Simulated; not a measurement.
Neutral protactinium, configuration [Rn] 5f2 6d1 7s2. Method: scalar-relativistic Kohn-Sham, LDA (Slater exchange, VWN5 correlation), spin-polarised, spherical densities, point nucleus; open shells are filled with parallel spins first (spin-orbit coupling, left out, can overturn this in heavy ions); hard spherical wall at 15 bohr; computed with a radial shooting solver on a logarithmic mesh with Libxc functionals.

Radial electron density D(r) = 4 pi r^2 rho(r):

| r (bohr) | D(r) (e/bohr) | spin D(r) |
|---|---|---|
| 0.001989 | 48.84 | 0.00000309 |
| 0.00274 | 68.50 | 0.00000199 |
| 0.003803 | 91.77 | -0.00000394 |
| 0.005237 | 113.6 | -0.0000222 |
| 0.007212 | 128.3 | -0.0000693 |
| 0.009932 | 129.9 | -0.000175 |
| 0.01368 | 120.4 | -0.000372 |
| 0.01884 | 115.7 | -0.000630 |
| 0.02594 | 135.5 | -0.000658 |
| 0.03572 | 170.0 | 0.000405 |
| 0.0492 | 173.7 | 0.00405 |
| 0.06775 | 144.7 | 0.0125 |
| 0.09405 | 153.4 | 0.0350 |
| 0.1295 | 168.4 | 0.101 |
| 0.1784 | 117.8 | 0.239 |
| 0.2456 | 111.0 | 0.331 |
| 0.3383 | 114.5 | 0.162 |
| 0.4658 | 59.36 | 0.00109 |
| 0.6415 | 38.58 | 0.468 |
| 0.8834 | 27.34 | 1.22 |
| 1.217 | 13.76 | 1.42 |
| 1.675 | 8.232 | 1.14 |
| 2.307 | 3.808 | 0.777 |
| 3.203 | 1.509 | 0.437 |
| 4.411 | 0.7152 | 0.166 |
| 6.074 | 0.2154 | 0.0310 |
| 8.365 | 0.02674 | 0.00219 |
| 11.52 | 0.001026 | 0.0000643 |

D(r) has 4 maxima, at r = 0.00874, 0.0429, 0.120, 0.298 bohr, and minima at 0.0175, 0.0758, 0.213 bohr, inside which lie 1.84, 10.83, 30.13 electrons.

Run time: the calculation behind this took 0.52 s of wall time on one thread (processor not recorded).
